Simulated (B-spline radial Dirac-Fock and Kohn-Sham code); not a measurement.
# Hs: M5-N67N67 lines in intermediate coupling

System: the Hs atom in the configuration [Rn] 5f14 6d6 7s1 7p1 (not the ground configuration).

Input file task.json (cfg lists n, l and occupation; rrms is the nuclear radius in fm):

```json
{"items": [{
  "Z": 108,
  "q": 0,
  "cfg": [[1, 0, 2], [2, 0, 2], [2, 1, 6], [3, 0, 2], [3, 1, 6], [3, 2, 10], [4, 0, 2], [4, 1, 6], [4, 2, 10], [4, 3, 14], [5, 0, 2], [5, 1, 6], [5, 2, 10], [5, 3, 14], [6, 0, 2], [6, 1, 6], [6, 2, 6], [7, 0, 1], [7, 1, 1]],
  "A": 269,
  "rrms": 5.9666,
  "do": ["binding", "quiet", "double"]
}]}
```

Run with: `python xray_run.py task.json out`

Method: Dirac-Fock (average of configuration) total-energy differences with a finite nucleus, the Breit interaction including its frequency dependence, and self-energy and vacuum-polarisation corrections. Computed with a radial atomic solver. The two-hole levels come from diagonalising the Coulomb interaction among the jj configurations; intensities are independent-particle Coulomb rates. Kinetic energies are from the vacuum level. Correlation and solid-state effects are left out. Open outer shells are spectators and are not coupled to the holes.

```csv
kinetic energy (eV),J,leading jj holes (weight),leading LS term (weight)
3780.6,0,N6N6 (0.98),¹S0 (0.58)
3796.0,2,N6N6 (0.98),¹D2 (0.44)
3802.2,4,N6N6 (1.00),³H4 (0.70)
3818.2,1,N6N7 (1.00),³P1 (1.00)
3820.5,6,N6N7 (0.99),¹I6 (0.93)
3822.3,2,N6N7 (0.97),³P2 (0.57)
3828.9,3,N6N7 (1.00),³F3 (1.00)
3829.4,4,N6N7 (1.00),¹G4 (0.38)
3831.8,5,N6N7 (1.00),³H5 (1.00)
3838.2,0,N7N7 (0.98),³P0 (0.58)
3850.1,2,N7N7 (0.99),¹D2 (0.53)
3857.3,4,N7N7 (1.00),³F4 (0.60)
3859.1,6,N7N7 (0.99),³H6 (0.93)
```

The intensity is shared as follows: 3820.5 eV 41.4 %, 3859.1 eV 23.0 %, 3831.8 eV 9.3 %, 3857.3 eV 9.1 %, 3829.4 eV 6.6 %, 3850.1 eV 3.4 %, 3828.9 eV 2.8 %, 3822.3 eV 1.6 %, 3796.0 eV 1.0 %, 3802.2 eV 0.7 %, 3838.2 eV 0.6 %, 3818.2 eV 0.3 %, 3780.6 eV 0.2 %.

The strongest line, by its leading LS label ¹I6, lies at 3820.5 eV. The mean weight of the leading component is 0.99 in jj and 0.71 in LS coupling, so jj labels describe these levels better.
